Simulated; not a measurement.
Values are calculated unless marked as measured or tabulated.
Species: Rh2+. Configuration: [Kr] 4d7. Code: a radial shooting solver on a logarithmic mesh with Libxc functionals. Model: scalar-relativistic Kohn-Sham, SOGGA, spin-unpolarised, spherical densities, finite nucleus; Fermi nuclear charge, rms radius 4.4945 fm.

Normalised radial functions P(r) = r R(r), r in bohr:

r              4d       5s
0.002667   0.0000   0.0340
0.00308    0.0000   0.0382
0.003557   0.0000   0.0428
0.004108   0.0001   0.0477
0.004745   0.0001   0.0529
0.00548    0.0001   0.0585
0.006379   0.0002   0.0645
0.007367   0.0003   0.0702
0.008508   0.0005   0.0757
0.009826   0.0007   0.0808
0.01135    0.0010   0.0851
0.01311    0.0015   0.0882
0.01514    0.0022   0.0895
0.01748    0.0033   0.0885
0.02035    0.0050   0.0841
0.0235     0.0073   0.0761
0.02714    0.0106   0.0636
0.03134    0.0153   0.0463
0.0362     0.0219   0.0238
0.04181    0.0310  -0.0034
0.04828    0.0434  -0.0345
0.05576    0.0602  -0.0675
0.06491    0.0835  -0.1013
0.07497    0.1120  -0.1280
0.08658    0.1474  -0.1447
0.09999    0.1898  -0.1465
0.1155     0.2386  -0.1291
0.1334     0.2915  -0.0903
0.154      0.3447  -0.0313
0.1779     0.3923   0.0420
0.2071     0.4280   0.1228
0.2391     0.4386   0.1867
0.2762     0.4171   0.2216
0.3189     0.3560   0.2134
0.3683     0.2515   0.1554
0.4254     0.1050   0.0521
0.4913    -0.0755  -0.0796
0.5674    -0.2753  -0.2121
0.6605    -0.4857  -0.3171
0.7628    -0.6620  -0.3529
0.881     -0.7951  -0.3085
1.017     -0.8708  -0.1843
1.175     -0.8850   0.0010
1.357     -0.8429   0.2153
1.567     -0.7567   0.4217
1.81      -0.6416   0.5864
2.107     -0.5060   0.6882
2.433     -0.3790   0.7060
2.81      -0.2653   0.6530
3.246     -0.1723   0.5480
3.748     -0.1024   0.4150
4.329     -0.0547   0.2802
4.999     -0.0258   0.1669
5.773     -0.0106   0.0866
6.721     -0.0034   0.0367
7.762     -0.0010   0.0136
8.965     -0.0002   0.0042
10.35     0.0000   0.0010

4d: eigenvalue -25.628 eV, 1 radial node at r = 0.464 bohr, <r> = 1.44 bohr, 90 % of the charge inside 2.27 bohr. 5s (empty): eigenvalue -19.480 eV, 4 radial nodes at r = 0.0411, 0.164, 0.451, 1.17 bohr, <r> = 2.66 bohr, 90 % of the charge inside 3.87 bohr.

Cost: the calculation behind this took 0.09 s of wall time on one thread (processor not recorded).
